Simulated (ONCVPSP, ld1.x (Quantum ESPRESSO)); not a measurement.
## Hardness and transferability of assorted potentials

Generated with ld1.x 7.5 (TM, RRKJ, ultrasoft, PAW), atompaw 4.2 or ONCVPSP 4.0.1. The cutoff is in Ry: for ld1.x and atompaw files where the sum of valence levels is converged to 10 mRy in a Bessel basis, for ONCV files where the hardest occupied wave has 1 mHa per electron of residual kinetic energy. The error is the largest all-electron minus pseudo excitation energy over each file’s own four to seven test configurations (ionisations up to +4, promotions, holes and added fractions of an electron), all of which were solved. The labels leave out finer settings (local radius, basis sizes, second energies), which also bear on the numbers. Spin-polarised tests are not counted. The rows are a selection from randomly drawn settings: files with unsolved tests, undetermined cutoffs or missed reference levels are left out.

A true bound ghost makes a file unfit for plane-wave use even where its test errors are small: the radial tests pick states by their node count and pass the ghost by.

| element | potential | cutoff (Ry) | largest error (meV) | bound ghosts |
| --- | --- | --- | --- | --- |
| P | PAW, PBEsol, scalar-relativistic, rc 1.70/1.95 (sp), local smoothed, core correction yes, reference 3s2 3p3 | 12 | -142 | none |
| K | TM semilocal, PBE, scalar-relativistic, rc 4.20/3.20/4.20 (spd), local d, core correction no, reference 3d0.5 4s0.5 4p0 | 6 | +48 | none |
| Ru | ONCV, LDA (Perdew-Zunger), scalar-relativistic, rc 1.65/1.65/1.35 (spd), local d, core correction yes, reference 4s2 4p6 4d7 5s1, qcut 9.3/7.4/6.2, projectors 2/2/0 | 85 | -2.1 | none |
| In | ONCV, PBE, fully relativistic, rc 1.35/1.70/1.50 (spd), local smoothed, core correction no, reference 4s2 4p6 4d10 5s2 5p0.5, qcut 7.2/7.8/11.4, projectors 2/2/3 | 81 | -0.2 | none |
| Ta | PAW, PBEsol, scalar-relativistic, rc 2.80/3.65/3.10 (spd), local smoothed, core correction yes, reference 5d3 6s1.5 6p0 | 10 | -26 | none |
| Pb | TM, LDA (PZ), scalar-relativistic, rc 2.40/3.18/2.54 (spd), local s, core correction no, reference 6s1.75 6p2.25 | 18 | +230 | d |
| Bi | ONCV, BLYP, fully relativistic, rc 1.55/2.35/1.20 (spd), local smoothed, core correction yes, reference 5d10 6s2 6p3, qcut 3.7/3.3/7.9, projectors 3/2/1 | 101 | +9.1 | s |
| Fr | RRKJ, PBE, scalar-relativistic, rc 4.05/2.45/4.20/4.40 (spdf), local s, core correction yes, reference 6p6 6d0.5 7s0.5 7p0 | 21 | -140 | none |

Fill in the row for Nb: RRKJ, PBEsol, scalar-relativistic, rc 3.20/2.00/2.45 (spd), local p, core correction yes, reference 4p6 4d4 5s1 5p0.

cutoff 25 Ry, largest error -177 meV, bound ghosts: s.

Fill in the row for Sb: ONCV, LDA (Perdew-Wang 92), scalar-relativistic, rc 1.00/1.05/1.08 (spd), local smoothed, core correction yes, reference 4s2 4p6 4d10 5s2, qcut 9.2/13.5/11.8, projectors 2/1/3.

cutoff 128 Ry, largest error +751 meV, bound ghosts: none.

Time and hardware: 10 timed runs behind this took 1.8 to 8.3 s of wall time each (median 2.7 s), on one thread (processor not recorded).
